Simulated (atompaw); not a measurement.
# Ta (Z = 73): PAW (atompaw) pseudisation with PBE, scalar-relativistic reference atom.

Input for atompaw 4.2.0.5:

```
Ta 73
GGA-PBE scalarrelativistic loggrid 2001 logderivrange -7 5 301
6 6 5 4 0 0
6 1 0
5 2 3
0 0 0
c
c
c
c
v
v
c
c
c
v
v
c
c
v
c
2
2.85 2.45 2.35 2.55
n
n
y
0.4
n
custom rrkj vanderbiltortho sinc
bessel
1.65
2.85
2.15
2.85
2.85
2.85
PWSCFOUT
UPFDX 0.0125d0 UPFXMIN -7.d0 UPFZMESH 73.d0
END
```

Command:

```bash
atompaw < Ta.input > Ta.log
```

Output (summary file):

```
Completed calculations for Ta (AE)

 Exchange-correlation type: GGA, Perdew-Burke-Ernzerhof

 Radial integration grid is logarithmic
 r0 =   9.3554737E-05 h =   6.8294958E-03   n =      2001 rmax =   8.0000000E+01

 Scalar relativistic calculation

 AEatom converged in  43 iterations
   nz     =  73.00
   delta  =       8.884268174198E-16

 All Electron Orbital energies:
  n  l      occupancy      energy
  1  0      2.0000000E+00 -4.9517611E+03
  2  0      2.0000000E+00 -8.5075511E+02
  3  0      2.0000000E+00 -1.9489399E+02
  4  0      2.0000000E+00 -3.9735982E+01
  5  0      2.0000000E+00 -5.3656030E+00
  6  0      2.0000000E+00 -4.0001938E-01
  2  1      6.0000000E+00 -7.4547659E+02
  3  1      6.0000000E+00 -1.6358634E+02
  4  1      6.0000000E+00 -2.9468056E+01
  5  1      6.0000000E+00 -2.8957808E+00
  6  1      0.0000000E+00 -1.0224205E-01
  3  2      1.0000000E+01 -1.2708084E+02
  4  2      1.0000000E+01 -1.6330929E+01
  5  2      3.0000000E+00 -2.6392425E-01
  4  3      1.4000000E+01 -1.8157344E+00

 Total energy
   Total                    :   -31209.11876369288075

 ---
 Completed calculations for Ta (SC)

 Exchange-correlation type: GGA, Perdew-Burke-Ernzerhof

 Radial integration grid is logarithmic
 r0 =   9.3554737E-05 h =   6.8294958E-03   n =      2001 rmax =   8.0000000E+01

 Scalar relativistic calculation

 SCatom converged in   4 iterations
   nz     =  73.00
   delta  =       7.254095430517E-15

 Valence Electron Orbital energies:
  n  l      occupancy      energy
   5  0      2.0000000E+00 -5.3656030E+00
   6  0      2.0000000E+00 -4.0001938E-01
   5  1      6.0000000E+00 -2.8957808E+00
   6  1      0.0000000E+00 -1.0224205E-01
   5  2      3.0000000E+00 -2.6392425E-01

 Total energy
   Total                    :   -31209.11876368575395
   Valence                  :     -726.41009973644464

 PAW parameters:
       lmax =            2
         rc =    2.8553689744620292
        irc =         1513
   rc_shape =    2.4570141497412199
    rc_vloc =    2.3583642982860913
    rc_core =    2.5597903387434213
   Vloc: truncated form - Vps(r)=A.sin(qr)/r for r<rc
   Projector type: RRKJ pseudization + Vanderbilt ortho.
   Sinc^2 compensation charge shape zeroed at   2.4570E+00

 Number of basis functions     6
 No.   n  nodes  l      Energy         Cp coeff         Occ
  1    5    4    0   -0.5365603E+01 -0.1955910E+00  0.2000000E+01
  2    6    5    0   -0.4000194E+00  0.3096947E+01  0.2000000E+01
  3    5    3    1   -0.2895781E+01 -0.5292629E+00  0.6000000E+01
  4    6    4    1   -0.1022421E+00  0.1845056E+02  0.0000000E+00
  5    5    2    2   -0.2639243E+00 -0.8973370E+01  0.3000000E+01
  6  999    3    2    0.4000000E+00 -0.1187631E+00  0.0000000E+00

 Eigenvalues of overlap operator (in the basis of projectors):
    1        5.06732876E-02
    2        1.99941139E-01
    3        8.12749967E-01
    4        1.08761476E+01
    5        1.76898226E+01
    6        1.17065403E+02

 Orbital leakage outside PAW augmentation regions
   orb  is_core?  %out_of_sphere
   1 0    T           0.00
   2 0    T           0.00
   3 0    T           0.00
   4 0    T           0.00
   5 0    F           0.05
   6 0    F          60.56
   2 1    T           0.00
   3 1    T           0.00
   4 1    T           0.00
   5 1    F           0.56
   6 1    F          88.74
   3 2    T           0.00
   4 2    T           0.00
   5 2    F          23.25
   4 3    T           0.04

 Summary of PAW energies
   Total valence energy     :   -726.41010313565198
   Smooth energy            :     31.77542541132031
   One center               :   -758.18552854697225
   Smooth kinetic           :     27.88488965678589
   Vloc energy              :     13.51039351425250
   Smooth exch-corr         :    -13.24640374791451
   One-center xc            :   -616.92309664156789
```

The run took about 14 s on one core of a shared server CPU.
